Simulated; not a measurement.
A made-up structure of CHBFI, closed shell:

```xyz
5
angstrom
F 0.9414 1.7811 -0.4069
C -0.1094 0.7699 -0.0149
B 0.0940 -0.7825 0.0205
I 0.2497 -3.0448 0.1160
H -1.1758 1.2763 0.2853
```

It is relaxed with PBE-D4/def2-SVP and then PBE0-D4/def2-TZVP. Atoms count as bonded within 1.22 times the sum of their covalent radii (H–H: 0.88 Å). The end point is not checked to be a true minimum.

Problem. Does its bonding change? (A judgement: the text doesn't fix the answer.)

Solution. By the calculation: No: no bond forms or breaks.

Where it ends: The first stage lowers the energy by 1.31 eV in 8 steps. It ends as CHBFI ([F][CH][B][I]):
```tsv
atom	x (Å)	y (Å)	z (Å)
F1	0.8406	1.5903	-0.3633
C2	-0.0976	0.6874	-0.0133
B3	0.0840	-0.6987	0.0184
I4	0.2226	-2.7186	0.1035
H5	-1.0497	1.1395	0.2547
```

Labels in which every atom is bracketed show which atoms are joined, not bond orders.

For scale, one of the runs: PBE0-D4/def2-TZVP relaxation, 149 basis functions, launched by `dft run in.yaml --threads 2 --pin off --events-out ev --progress --plain --max-ram 4352MiB`. Hardware: 2 CPU threads of an Arm Neoverse V2, shared host. Wall time about 31 s.
